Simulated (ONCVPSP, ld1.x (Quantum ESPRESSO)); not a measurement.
**Pseudopotentials across the periodic table**

Generated with ld1.x 7.5 (TM, RRKJ, ultrasoft, PAW), atompaw 4.2 or ONCVPSP 4.0.1. The cutoff is in Ry: for ld1.x and atompaw files where the sum of valence levels is converged to 10 mRy in a Bessel basis, for ONCV files where the hardest occupied wave has 1 mHa per electron of residual kinetic energy. The error is the largest all-electron minus pseudo excitation energy over each file’s own test configurations (ionisations up to +4, promotions, holes and added fractions of an electron), all of which were solved. The labels leave out finer settings (local radius, basis sizes, second energies), which also bear on the numbers. Spin-polarised tests are not counted. The rows are a selection from randomly drawn settings: files with unsolved tests, undetermined cutoffs or missed reference levels are left out.

A true bound ghost makes a file unfit for plane-wave use even where its test errors are small: the radial tests pick states by their node count and pass the ghost by.

| element | potential | cutoff (Ry) | largest error (meV) | bound ghosts |
| --- | --- | --- | --- | --- |
| Se | ONCV, PW91, scalar-relativistic, rc 1.40/1.40/0.60 (spd), local smoothed, core correction yes, reference 3d10 4s1.75 4p4.25, qcut 4.5/6.5/19, projectors 1/2/2 | 1425 | -1.5 | s, p |
| Sm | ONCV, LDA (Perdew-Wang 92), scalar-relativistic, rc 2.65/2.40/3.15 (spd), local smoothed, core correction yes, reference 5s2 5p6 5d1 6s2, qcut 3.5/6.8/4.9, projectors 2/2/1 | 21 | -737 | none |
| Ir | TM, LDA (PZ), scalar-relativistic, rc 2.50/2.70/2.05 (spd), local s, core correction yes, reference 5d7 6s1.75 6p0.25 | 40 | -491 | none |
| Pu | TM, Wu–Cohen, scalar-relativistic, rc 1.70/2.52/2.75/1.75 (spdf), local smoothed, core correction yes, reference 5f6 6s2 6p6 6d0 7s0 7p0 | 100 | +69 | none |
| Cm | ONCV, LDA (Perdew-Wang 92), scalar-relativistic, rc 2.20/2.50/3.45/1.45 (spdf), local smoothed, core correction yes, reference 5f7 6s2 6p6 6d1 7s0.5, qcut 4.1/6.2/3.6/12.7, projectors 2/2/2/2 | 121 | -4.6 | s |
| Md | ONCV, LDA (Perdew-Zunger), scalar-relativistic, rc 3.30/3.60/3.00/0.90 (spdf), local smoothed, core correction no, reference 5f13 7s2, qcut 2.1/2.1/3.3/11.3, projectors 2/1/2/2 | 596 | -468 | s, p, d |

Q: Fill in the row for Eu: ONCV, PBEsol, scalar-relativistic, rc 2.32/1.62/2.18 (spd), local smoothed, core correction no, reference 5s2 5p6 5d2 6s1, qcut 5.1/7.6/4, projectors 3/2/1.

A: cutoff 42 Ry, largest error -11 meV, bound ghosts: none.

Q: Fill in the row for Ni: ONCV, PW91, fully relativistic, rc 1.75/1.80/1.10 (spd), local smoothed, core correction yes, reference 3d9 4s1, qcut 3.6/4.9/12.9, projectors 2/2/2.

A: cutoff 143 Ry, largest error -593 meV, bound ghosts: s, p3/2.

Time and hardware: 8 timed runs behind this took 2.8 to 8.6 s of wall time each (median 5.5 s), on one thread (processor not recorded).
